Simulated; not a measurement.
Correlation energies from several functionals, in hartree. Species: Cd+ [Kr] 4d10 5s1; Yb+ [Xe] 4f14 6s1. Method: non-relativistic Kohn-Sham, LDA (Slater exchange, Perdew-Wang correlation), spin-polarised, spherical densities, point nucleus; computed with a radial shooting solver on a logarithmic mesh with Libxc functionals. Every spin shell is full or empty, so the densities are truly spherical. Functionals are evaluated on that one density, not self-consistently.

\begin{tabular}{lrr}
functional & Cd+ & Yb+ \\ \hline
PW92 & -4.5067 & -7.0709 \\
PZ & -4.5042 & -7.0740 \\
Wigner & -2.5032 & -3.7069 \\
Chachiyo & -4.4466 & -6.9900 \\
LYP & -2.3929 & -3.7089 \\
P86 & -2.8390 & -4.6202 \\
PW91 & -2.7103 & -4.4106 \\
AM05 & -4.1967 & -6.6431 \\
revTPSS & -2.5387 & -4.1382 \\
r2SCAN & -2.5202 & -4.1877 \\
B95 & -3.0494 & -5.0919 \\
Tao-Mo & -2.4222 & -4.0059 \\
\end{tabular}

Cost: of two timed runs behind this, the shorter took 0.18 s of wall time and the longer 0.25 s, on one thread (processor not recorded).
